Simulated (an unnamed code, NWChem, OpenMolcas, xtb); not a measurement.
Ligand exchange: C2H5F + In(CH3)(OH)2 → CH3FO + In(CH3)2(OH)

Species: C2H5F `CCF`, singlet; In(CH3)(OH)2, singlet; CH3FO `OCF`, singlet; In(CH3)2(OH), singlet. The partners trade CH3 for OH: C–CH3 and In–OH bonds give way to C–OH and In–CH3.

Shapes, held fixed at every level: PBE0-D4/def2-TZVP. Flexible molecules stand in one conformer, not always the lowest. Programs: unnamed code, NWChem 7.3.0, OpenMolcas 26.06, xtb 6.7.1. A level may come from different programs for different species; with the same settings they agree closely. Electronic energies: no zero-point or thermal term.

```
                level                   kind  ΔE (kJ/mol)  less CCSD(T)/def2-TZVPP
             GFN1-xTB         semi-empirical        +56.0                     -9.1
          HF/def2-SVP           Hartree–Fock        +58.1                     -7.0
        HF/def2-TZVPP           Hartree–Fock        +70.0                     +4.9
        PBE0/def2-SVP          global hybrid        +50.8                    -14.3
  BHLYP-D4/def2-TZVPP          global hybrid        +67.2                     +2.1
   PBE0-D4/def2-TZVPP          global hybrid        +61.6                     -3.5
r2SCAN0-D4/def2-TZVPP          global hybrid        +64.4                     -0.7
         MP2/def2-SVP    perturbation theory        +69.1                     +4.0
   CCSD(T)/def2-TZVPP  coupled cluster or CI        +65.1                      0.0
```

The highest level, CCSD(T)/def2-TZVPP, gives ΔE = +65.1 kJ/mol; the levels span +50.8 to +70.0. The column of differences is taken from that level and isn't an error. No measured value is set beside it here. For atoms past krypton def2 sets carry core potentials with scalar relativity. Outer-core shells of In are correlated, in sets that cover them unevenly.

Run times: OpenMolcas (2 runs, 9 atoms), 65 s to 2.6 min each on one thread. Some hosts were shared.
